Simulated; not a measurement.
Trial structure: Al(Me)(OSiH3) (intended: SMILES [CH3][Al][O][SiH3]), torsions set: O6-Al1-C2-H3 = 90 deg.

```xyz
10

Al     0.0881    -0.0080     1.1222
C     -1.4562     1.1744     1.7289
H     -2.3375     0.5417     1.8701
H     -1.7311     1.9751     1.0385
H     -1.2347     1.6365     2.6963
O      0.7250    -0.5530    -0.3457
Si     1.3627    -1.0882    -1.7567
H      0.2886    -1.7666    -2.4811
H      2.4467    -2.0029    -1.3992
H      1.8488     0.0907    -2.4733
```
Charge 0, spin multiplicity 2.

Calculation: PBE0/def2-TZVP, unrestricted.

After 34 energy evaluations the energy has fallen by 5.54 kcal/mol and the intended bonds are there. The end point (Cs): minimum. The set torsions now read 58°.

Final geometry:
```xyz
10

Al     0.2528     0.0106     1.3242
C     -1.3407     1.1106     1.6736
H     -2.2272     0.5845     1.3051
H     -1.2547     2.0515     1.1205
H     -1.4785     1.3355     2.7319
O      0.5549    -0.4054    -0.2927
Si     1.2175    -1.0251    -1.6413
H      0.2478    -1.9286    -2.3167
H      2.4465    -1.8039    -1.3248
H      1.5820     0.0701    -2.5797
```

At the end point <S²> = 0.75. Bonds are judged by distance (1.2 times the sum of covalent radii, 1.32 for bridging hydrogen, 1.5 where pieces are held stiffly; atoms across a flat four-ring of two O, N, S or halogen bridges, and doubly bridged s-block atoms, are not joined).
